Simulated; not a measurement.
Reactions of CH4F3NSn, SMILES `C[NH][Sn]([F])([F])[F]`.

Program: an electronic-structure code. Geometries: PBE0-D4/def2-TZVP. ΔE: electronic, gas phase. CBS: MP2 limit from def2 TZ/QZ plus the TZ coupled-cluster correction, frozen cores. This one scheme is used for every species, atoms too. For atomizations the MP2-based limit and the directly extrapolated one differ by several kJ/mol either way, and by 10 to 25 for some Ge, Se and Sn compounds, so smaller differences from it don't rank the levels. No spin–orbit coupling; open shells (•) take unrestricted orbitals. Spin–orbit coupling would lower the free atoms: a little for C, F; strongly for Sn. Elements past krypton have def2 core potentials. For Br, Sn outer-core shells are correlated without core-valence functions, so the limit isn't a true one: a few kJ/mol of doubt a bond, and 10 to 20 or more in all where bonds break to atoms. Scalar relativity is left out up to krypton. Each species was taken in one conformer, which may not be the lowest.

Task: Order these by ΔE at CCSD(T)/CBS, lowest first. (Best estimate.)
A. `C[NH][Sn]([F])([F])[F]` → `[CH2]` (triplet) + `[NH2][Sn]([F])([F])[F]`
B. `C[NH][Sn]([F])([F])[F]` + HBr → `[F][Sn]([F])([F])[Br]` + CH₃NH₂
C. `C[NH][Sn]([F])([F])[F]` → `[F][SnH]([F])[F]` + `C=N`
D. `C[NH][Sn]([F])([F])[F]` + `CNC` → `C[N](C)[Sn]([F])([F])[F]` + CH₃NH₂
E. `C[NH][Sn]([F])([F])[F]` + `O[SiH3]` → `[F][Sn]([F])([F])[O][SiH3]` + CH₃NH₂
F. `C[NH][Sn]([F])([F])[F]` → C• + 3 F• + 4 H• + N• + Sn•
G. `C[NH][Sn]([F])([F])[F]` + CH₃SH → `C[S][Sn]([F])([F])[F]` + CH₃NH₂
H. `C[NH][Sn]([F])([F])[F]` + `SC1CCCC1` → `CSC1CCCC1` + `[NH2][Sn]([F])([F])[F]`

Result: B (-19.3 kcal/mol), G (-13.7 kcal/mol), H (-9.3 kcal/mol), E (-4.9 kcal/mol), D (-0.3 kcal/mol), C (+30.3 kcal/mol), A (+94.0 kcal/mol), F (+855.6 kcal/mol).

Largest T1 diagnostic: 0.015, for `[F][SnH]([F])[F]`.

Wall-clock times of runs on species here (2 to 19 atoms): PBE0-D4/def2-TZVP relaxation (16 runs), 2.4 s to 1.7 min each on 2 to 8 threads, plus one NVIDIA H100 GPU for 3 of the runs; PBE0-D4/def2-TZVP vibrational analysis (15 runs), 1.9 s to 3.5 min each on 2 to 8 threads, plus one NVIDIA H100 GPU for 2 of the runs. They ran on various AMD EPYC, Arm Neoverse and Intel Xeon processors (where recorded). Some hosts and some GPUs were shared with other jobs. The program was a development build.
